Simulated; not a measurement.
Reactions of CH9NSiSn (`[CH3][SnH2][NH][SiH3]`).

Isolated molecules relaxed with PBE0-D4/def2-TZVP; ΔE leaves out vibrations. CCSD(T)/CBS adds triple-zeta CCSD(T) − MP2 to the extrapolated MP2 energy (def2 sets, frozen cores). This one scheme is used for every species, atoms too. For atomizations the MP2-based limit and the directly extrapolated one differ by several kJ/mol either way, and by 10 to 25 for some Ge, Se and Sn compounds, so smaller differences from it don't rank the levels. No spin–orbit coupling; open shells (•) take unrestricted orbitals. Spin–orbit coupling would lower the free atoms: a little for C, Si; strongly for Sn. Elements past krypton have def2 core potentials. For Sn outer-core shells are correlated without core-valence functions, so the limit isn't a true one: a few kJ/mol of doubt a bond, and 10 to 20 or more in all where bonds break to atoms. Each species was taken in one conformer, which may not be the lowest.

Problem. Order these by ΔE at CCSD(T)/CBS, lowest first. (An estimate is asked.)
A. `[CH3][SnH2][NH][SiH3]` → `[CH2]` (triplet) + `[SiH3][NH][SnH3]`
B. `[CH3][SnH2][NH][SiH3]` + `CBN` → `[SiH3][NH][SnH3]` + `CBNC`
C. `[CH3][SnH2][NH][SiH3]` → `C[NH][SnH2][SiH3]`
D. `[CH3][SnH2][NH][SiH3]` + `[SiH3]OBS` → `CB(S)O[SiH3]` + `[SiH3][NH][SnH3]`
E. `[CH3][SnH2][NH][SiH3]` + `COC[SiH2]F` → `[CH3][SnH2][SiH2]F` + `COCN[SiH3]`
F. `[CH3][SnH2][NH][SiH3]` + H₂ → `[CH3][SnH3]` + `N[SiH3]`
G. `[CH3][SnH2][NH][SiH3]` + H₂ → `[SiH3][NH][SnH3]` + CH₄
H. `[CH3][SnH2][NH][SiH3]` → C• + 9 H• + N• + Si• + Sn•

Solution. G (-30.7 kJ/mol), D (-12.8 kJ/mol), F (-2.1 kJ/mol), E (+21.0 kJ/mol), B (+68.5 kJ/mol), C (+108.9 kJ/mol), A (+472.4 kJ/mol), H (+4076.0 kJ/mol).

Largest T1 diagnostic: 0.013, for `[SiH3]OBS`.

Wall-clock times of runs on species here (2 to 14 atoms): PBE0-D4/def2-TZVP relaxation (15 runs), 0.15 s to 1.9 min each; PBE0-D4/def2-TZVP vibrational analysis (12 runs), 0.15 s to 3.5 min each. They ran on 2 to 4 threads of various AMD EPYC, Arm Neoverse and Intel Xeon processors (where recorded). Some hosts were shared, and the program was a development build.
